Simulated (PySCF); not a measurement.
HGa, charge +1, doublet, at the geometry of the source list (a state made from the parent by changing its charge; the spin is typed, not shown lowest); M062X/def2-TZVP, IEF-PCM(acetonitrile) (PySCF).

The PySCF input:
```python
from pyscf import gto, scf, dft, solvent

mol = gto.Mole()
mol.atom = '''
    Ga    0.56680000    0.13710000   -0.75700000
    H    -0.56680000   -0.13710000    0.75700000
'''
mol.basis = 'def2-tzvp'
mol.charge = 1
mol.spin = 1
mol.verbose = 4
mol.build()

mf = dft.UKS(mol)
mf.xc = 'm062x'
mf = mf.PCM()
mf.with_solvent.method = 'IEF-PCM'
mf.with_solvent.eps = 35.688
mf.kernel()
```

Task: Write the output that PySCF gives for this input, abridged.

Result: 
```
PySCF version 2.14.0

[INPUT] verbose = 4
[INPUT] num. atoms = 2
[INPUT] num. electrons = 31
[INPUT] charge = 1
[INPUT] spin (= nelec alpha-beta = 2S) = 1
[INPUT] symmetry False subgroup None
[INPUT] Mole.unit = angstrom
[INPUT] Symbol           X                Y                Z      unit          X                Y                Z       unit  Magmom
[INPUT]  1 Ga     0.566800000000   0.137100000000  -0.757000000000 AA    1.071096767403   0.259081451678  -1.430522676296 Bohr   0.0
[INPUT]  2 H     -0.566800000000  -0.137100000000   0.757000000000 AA   -1.071096767403  -0.259081451678   1.430522676296 Bohr   0.0

nuclear repulsion = 8.58364683003635
number of shells = 20
number of NR pGTOs = 108
number of NR cGTOs = 54
basis = def2-tzvp
ecp = {}

******** <class 'pyscf.solvent._attach_solvent.PCMUKS'> ********
method = PCMUKS
initial guess = minao
damping factor = 0
level_shift factor = 0
DIIS = <class 'pyscf.scf.diis.CDIIS'>
diis_start_cycle = 1
diis_space = 8
diis_damp = 0
SCF conv_tol = 1e-09
SCF conv_tol_grad = None
SCF max_cycles = 50
direct_scf = True
direct_scf_tol = 1e-13
number electrons alpha = 16  beta = 15
XC library pyscf.dft.libxc version 7.1.2
    S. Lehtola, C. Steigemann, M. J. T. Oliveira, and M. A. L. Marques,  SoftwareX 7, 1–5 (2018)
XC functionals = m062x
    Y. Zhao and D. G. Truhlar,  Theor. Chem. Acc. 120, 215 (2008)
    Y. Zhao and D. G. Truhlar,  Theor. Chem. Acc. 120, 215 (2008)
radial grids:
    Treutler-Ahlrichs [JCP 102, 346 (1995); DOI:10.1063/1.469408] (M4) radial grids

becke partition: Becke, JCP 88, 2547 (1988); DOI:10.1063/1.454033
pruning grids: <function nwchem_prune>
grids dens level: 3
symmetrized grids: False
atomic radii adjust function: <function treutler_atomic_radii_adjust>
small_rho_cutoff = 0
******** <class 'pyscf.solvent.pcm.PCM'> (In testing) ********

WARN: PCM is an experimental feature. It is still in testing.
Features and APIs may be changed in the future.

lebedev_order = 29 (302 grids per sphere)
eps = 35.688
frozen = False
Set gradient conv threshold to 3.16228e-05
tot grids = 30712
PCM E_diel = -0.000337646611990969
Solvent Energy = -0.000337646611990969
init E= -1924.68854398621

PCM E_diel = -0.120999432866356
Solvent Energy = -0.120999432866356
cycle= 1 E= -1925.17972463935  delta_E= -0.491  |g|= 0.306  |ddm|= 0.769
PCM E_diel = -0.115835284027578
Solvent Energy = -0.115835284027578
cycle= 2 E= -1925.19525791779  delta_E= -0.0155  |g|= 0.34  |ddm|= 0.559
PCM E_diel = -0.116037848136116
Solvent Energy = -0.116037848136116
cycle= 3 E= -1925.21196689893  delta_E= -0.0167  |g|= 0.0202  |ddm|= 0.126
PCM E_diel = -0.11584018381948
Solvent Energy = -0.11584018381948
cycle= 4 E= -1925.21258822138  delta_E= -0.000621  |g|= 0.00686  |ddm|= 0.046
PCM E_diel = -0.115703155540466
Solvent Energy = -0.115703155540466
cycle= 5 E= -1925.21269046275  delta_E= -0.000102  |g|= 0.0017  |ddm|= 0.0206
PCM E_diel = -0.115693582779477
Solvent Energy = -0.115693582779477
cycle= 6 E= -1925.21269950118  delta_E= -9.04e-06  |g|= 0.000586  |ddm|= 0.00616
PCM E_diel = -0.115691884125336
Solvent Energy = -0.115691884125336
cycle= 7 E= -1925.21270107141  delta_E= -1.57e-06  |g|= 0.000187  |ddm|= 0.00328
PCM E_diel = -0.115690792771469
Solvent Energy = -0.115690792771469
cycle= 8 E= -1925.21270121549  delta_E= -1.44e-07  |g|= 2.04e-05  |ddm|= 0.00118
PCM E_diel = -0.115690539768356
Solvent Energy = -0.115690539768356
cycle= 9 E= -1925.21270121651  delta_E= -1.02e-09  |g|= 5.29e-06  |ddm|= 7.58e-05
PCM E_diel = -0.115690431745934
Solvent Energy = -0.115690431745934
cycle= 10 E= -1925.21270121655  delta_E= -4.39e-11  |g|= 7.97e-07  |ddm|= 1.76e-05
PCM E_diel = -0.11569041826257
Solvent Energy = -0.11569041826257
Extra cycle  E= -1925.21270121655  delta_E= -2.73e-12  |g|= 3.8e-07  |ddm|= 3.07e-06
converged SCF energy = -1925.21270121655  <S^2> = 0.76975799  2S+1 = 2.0196613
```
